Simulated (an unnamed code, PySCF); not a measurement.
Reaction 2 R1 → P1, each structure at its B3LYP-D3(BJ)/def2-TZVP stationary point, reached from a drawn start (curvature not checked).
R1, CH4 (SMILES C) (charge 0, multiplicity 1, Z-matrix in Å and degrees):
```
C
H 1 1.0893
H 1 1.0893 2 109.47
H 1 1.0893 2 109.47 3 -120.00
H 1 1.0893 2 109.47 3 120.00
```
P1, C2H8 (SMILES C.C) (charge 0, multiplicity 1):
```csv
atom,x (Å),y (Å),z (Å)
C,0.0000,0.0000,-2.0480
H,0.0004,0.0004,-0.9594
H,0.9917,-0.2659,-2.4119
H,-0.2659,0.9917,-2.4119
H,-0.7262,-0.7262,-2.4111
C,0.0000,0.0000,2.0484
H,-0.0004,-0.0004,3.1376
H,0.9921,-0.2657,1.6857
H,-0.2657,0.9921,1.6857
H,-0.7260,-0.7260,1.6850
```

P less R. No zero-point or thermal terms. One arrangement of each flexible species, with no search for the lowest. No counterpoise correction.

Frozen-core correlation throughout.

The values were computed with the unnamed code; PySCF for the D3/D4 terms. All values are computed, each at the level named.

Q: Estimate the reaction energy that CAM-B3LYP/def2-TZVPPD returns for this input.

A: 0.0 kcal/mol

Q: Estimate the reaction energy that MP2/aug-cc-pVQZ returns for this input.

A: -0.4 kcal/mol

Q: What reaction energy does PBE0-D4/def2-TZVPPD give?

A: -0.5 kcal/mol
